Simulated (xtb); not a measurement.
xtb input:

```bash
xtb mol.xyz --gfn 1 --opt tight --chrg 0 --uhf 2
```
mol.xyz:
```
3

F     -1.12968485    -0.21998396     0.01408414
C     -0.02344835     0.49606341     0.02044072
F      1.14531708    -0.11072499    -0.02771129
```

Q: Which total energy does the run end on?

A: -12.19178 Eh (GFN1-xTB).
